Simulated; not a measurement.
Al(PH3)Et3 (C6H18AlP), relaxed as a singlet with RKS r2SCAN-D4/def2-SVP, starting from the GFN2-xTB geometry. Force threshold 0.03 eV/Å.

Start:

Cartesian coordinates in Å:
```
Al -0.285 0.589 -0.319
P 0.731 -1.532 0.832
H 2.091 -1.792 0.831
H 0.388 -2.825 0.477
H 0.589 -1.765 2.189
C -1.929 -0.407 -0.925
C -2.715 -0.982 0.263
H -1.633 -1.247 -1.576
H -2.623 0.185 -1.537
H -3.529 -1.632 -0.060
H -2.053 -1.569 0.910
H -3.138 -0.181 0.866
C 1.294 0.773 -1.559
C 1.452 -0.462 -2.460
H 2.216 0.880 -0.963
H 1.275 1.663 -2.201
H 2.385 -0.440 -3.026
H 1.446 -1.377 -1.857
H 0.627 -0.528 -3.167
C -0.322 1.618 1.414
C 1.091 1.810 1.985
H -0.917 1.063 2.158
H -0.803 2.603 1.355
H 1.074 2.240 2.988
H 1.614 0.848 2.040
H 1.677 2.467 1.344
```

| step | energy (eV) | largest force component (eV/Å) | SCF passes |
| --- | --- | --- | --- |
| 1 | -22386.4248 | 0.906 | 19 |
| 2 | -22386.6202 | 0.437 | 17 |
| 3 | -22386.6456 | 0.169 | 18 |
| 4 | -22386.6535 | 0.090 | 19 |
| 5 | -22386.6566 | 0.054 | 19 |
| 6 | -22386.6585 | 0.013 | 19 |
| 7 | -22386.6594 | 0.064 | 18 |
| 8 | -22386.6599 | 0.052 | 20 |
| 9 | -22386.6601 | 0.020 | 19 |
| 10 | -22386.6603 | 0.010 | 19 |

Force components are those of the run's own axes.

End:

```csv
atom,x (Å),y (Å),z (Å)
Al1,-0.2002,0.4147,-0.2259
P2,0.8081,-1.6816,0.9144
H3,2.2132,-1.7709,1.1036
H4,0.6154,-2.9625,0.3309
H5,0.4184,-2.0177,2.2385
C6,-1.9011,-0.4148,-0.8414
C7,-2.8135,-0.9758,0.2569
H8,-1.6844,-1.2022,-1.5902
H9,-2.4550,0.3575,-1.4135
H10,-3.7586,-1.3958,-0.1322
H11,-2.3243,-1.7883,0.8268
H12,-3.0869,-0.2028,0.9955
C13,1.2454,0.7058,-1.5622
C14,1.4892,-0.4393,-2.5535
H15,2.1897,0.9614,-1.0418
H16,0.9903,1.6260,-2.1268
H17,2.2779,-0.2157,-3.2944
H18,1.7986,-1.3706,-2.0425
H19,0.5770,-0.6884,-3.1224
C20,-0.2507,1.5896,1.3792
C21,1.1010,1.8824,2.0432
H22,-0.9554,1.1738,2.1262
H23,-0.7179,2.5473,1.0704
H24,1.0237,2.5644,2.9092
H25,1.5875,0.9612,2.4161
H26,1.8127,2.3423,1.3362
```

By distances, no bond broke or formed. The bond that changes most is P2–H5, from 1.38 to 1.42 Å (atoms count from 1).

The force fell under the threshold at step 6, but the optimiser went on. No frequencies were taken in this run, so the end may be a saddle point.

Hardware: 4 threads of Intel Xeon Platinum 8259CL on a shared host. Wall time 43 s.
